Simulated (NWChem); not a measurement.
Molecule: C2H4O2Si; SMILES [SiH2]1OC=CO1

```xyz
9

C      0.0000    -0.6681     1.2804
C      0.0000     0.6681     1.2804
O      0.0000     1.2623     0.0201
Si     0.0000     0.0000    -1.1036
O      0.0000    -1.2623     0.0201
H      0.0000    -1.3429     2.1247
H      0.0000     1.3429     2.1247
H     -1.2153     0.0000    -1.9546
H      1.2153     0.0000    -1.9546
```
Atoms are numbered in this order, from 1.

The geometry was optimised at B3LYP/6-31G* (spherical d).

Question: Give the principal values of the shielding tensors (ppm) of C1, O3, Si4 from PBE/pcSseg-1, GIAO (NWChem), with their diamagnetic and paramagnetic parts as GIAO splits them.

Answer: 
```tsv
atom	σ11	σ22	σ33	isotropic	diamagnetic	paramagnetic
C1	-46.9	76.8	98.7	42.9	251.7	-208.8
O3	145.1	252.8	254.0	217.3	392.9	-175.6
Si4	296.7	319.9	366.2	327.6	880.4	-552.8
```
